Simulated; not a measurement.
A set of 12 reactions (substitution), with CCSD(T)/CBS values in kJ/mol:

| reaction | ΔE |
| --- | --- |
| `N=C(N)F` + H₂S → `N=C(F)S` + NH₃ | 35.6 |
| `Oc1cccs1` + HCl → `Clc1cccs1` + H₂O | -17.6 |
| `C=C=C[SiH2]C` + H–F → `C=C=CF` + `C[SiH3]` | 120.6 |
| `[CH3][GaH][CH2]F` + HBr → `[CH3][GaH][CH2]Br` + H–F | -70.6 |
| `FC[SiH2]CS` + `[CH3][AlH][OH]` → `[CH3][AlH][O]CS` + `FC[SiH3]` | 70.4 |
| `[CH3][AlH][S]C` + `CN[Si](O)(F)Cl` → `CN[Si](F)(Cl)OC` + `C[S][AlH2]` | 99.7 |
| `FC(Cl)C(F)(F)F` + HCl → `FC(F)(F)C(Cl)Cl` + H–F | -12.6 |
| `CCCCCS` + `S=CS` → `CCSC=S` + `CCCS` | -2.5 |
| `OC[SiH2][AsH2]` + `[NH2][GeH3]` → `OC[NH][GeH3]` + `[SiH3][AsH2]` | 24.8 |
| `CC(F)Cl` + HBr → `CC(Cl)Br` + H–F | -15.4 |
| `CC[Si](N)(O)Br` + CH₃OH → `CCOC` + `N[SiH](O)Br` | 70.0 |
| `C=C=C[SiH2]C` + `CSCO` → `COCSC` + `C=C=C[SiH3]` | 87.6 |

Isolated molecules relaxed with PBE0-D4/def2-TZVP; ΔE leaves out vibrations. CBS: MP2 limit from def2 TZ/QZ plus the TZ coupled-cluster correction, frozen cores. This one scheme is used for every species. Functionals use def2-TZVPP. B3LYP here is the variant with VWN-RPA as its local correlation; programs differ in this. For As, Br, Ga, Ge outer-core shells are correlated without core-valence functions, which leaves a few kJ/mol of doubt a bond. Scalar relativity is left out up to krypton. One conformer a species, not always the lowest. Close contacts that the SMILES don't draw, and that count in the energies: Br···Ga 2.83 Å in `[CH3][GaH][CH2]Br`; S···Al 2.56 Å in `[CH3][AlH][O]CS`.

Give the mean, mean absolute and largest difference (level minus CCSD(T)/CBS, kJ/mol) for: r2SCAN-D4, PBE0-D4, B2PLYP, PBE, r2SCAN, PBE0, B3LYP, SCS-MP2/def2-TZVPP, CCSD(T)/def2-TZVPP, MP2/def2-QZVPP, SCS-MP2/def2-QZVPP, HF/CBS(def2), MP2/CBS(def2), CCSD/CBS(def2). (Best estimate.)

The program gave:
```csv
level,mean,mean absolute,largest
r2SCAN-D4,2.2,8.5,18.2
PBE0-D4,1.6,6.3,12.0
B2PLYP,1.0,8.0,16.0
PBE,-0.2,10.2,-24.1
r2SCAN,2.1,9.3,19.2
PBE0,1.9,8.7,16.7
B3LYP,1.7,13.7,28.8
SCS-MP2/def2-TZVPP,-1.0,2.9,-5.1
CCSD(T)/def2-TZVPP,0.5,4.9,7.6
MP2/def2-QZVPP,-0.6,6.4,14.0
SCS-MP2/def2-QZVPP,-1.1,1.8,-3.8
HF/CBS(def2),4.1,18.9,33.2
MP2/CBS(def2),-0.8,8.4,16.9
CCSD/CBS(def2),1.6,2.4,4.7
```

The largest T1 diagnostic in the set is 0.018, for `S=CS` (customary mark 0.02).

CCSD(T)/CBS is a level of theory with its own doubt, and the functionals carry their triple-zeta basis error, so these figures describe this set and don't rank the functionals.

Wall-clock times of runs on species here (2 to 18 atoms): PBE0-D4/def2-TZVPP single point (42 runs), 0.15 to 7.5 s each on 2 to 4 threads, plus one NVIDIA H100 GPU for 3 of the runs; CCSD(T)/def2-QZVPP single point (7 runs), 0.75 to 87 s each on 2 threads; MP2/def2-QZVPP single point (34 runs), 5.5 to 48 s each on 2 to 4 threads, plus one NVIDIA H100 GPU for 4 of the runs; PBE0-D4/def2-TZVP vibrational analysis (31 runs), 0.8 s to 5.2 min each on 2 to 4 threads, plus one NVIDIA H100 GPU for one of the runs. They ran on various AMD EPYC, Arm Neoverse and Intel Xeon processors (where recorded). Some hosts and some GPUs were shared, and the program was a development build.
